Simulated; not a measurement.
Consider the cleavage of the Si–Si bond: `CC[SiH](F)[SiH3]` + `N[SiH](F)Br` → `F[SiH](Br)N[SiH3]` + `CC[SiH2]F`.

Calculated with an electronic-structure code (gas phase, PBE0-D4/def2-TZVP geometries, no zero-point term in ΔE). CCSD(T)/CBS is the MP2 limit (def2-TZVPP, def2-QZVPP) plus CCSD(T) − MP2 in def2-TZVPP, frozen cores. This one scheme is used for every species. DFT in def2-TZVPP. B3LYP here is the variant with VWN-RPA as its local correlation; programs differ in this. For Br outer-core shells are correlated without core-valence functions, which leaves a few kJ/mol of doubt a bond. Scalar relativity is left out up to krypton. One conformer a species, not always the lowest.

| level | ΔE (eV) |
| --- | --- |
| PBE0-D4 | -0.47 |
| B3LYP-D4 | -0.59 |
| B2PLYP | -0.65 |
| PBE | -0.39 |
| PBE0 | -0.47 |
| B3LYP | -0.59 |
| CCSD(T)/def2-TZVPP | -0.64 |
| HF/CBS(def2) | -0.81 |

(1) What does CCSD(T)/CBS give? (An estimate is asked.)

Largest T1 diagnostic among the species: 0.011.

Results:

(1) Computed: -0.63 eV. The listed levels differ from it by 0.16, 0.04, -0.02, 0.24, 0.16, 0.04, -0.01, -0.18 eV.

From PBE to PBE0 (25 % exact exchange), in def2-TZVPP and without D4, ΔE moves by −0.07 eV. In def2-TZVPP, CCSD(T) changes the Hartree–Fock value by +0.15 eV (the triples alone add +0.02 eV) and MP2 changes it by +0.07 eV.

CCSD(T)/CBS has its own doubt, a few kJ/mol and more with outer-core shells, so smaller differences from it don't rank the levels.

Wall times of runs on species here (7 to 14 atoms): PBE0-D4/def2-TZVPP single point (4 runs), 3 to 4.7 s each on 2 to 4 threads; CCSD(T)/def2-TZVPP single point (4 runs), 2.3 s to 8 min each on 2 to 4 threads, plus one NVIDIA H100 GPU for 2 of the runs. They ran on various AMD EPYC, Arm Neoverse and Intel Xeon processors. The hosts and some GPUs were shared with other jobs. The program was a development build.
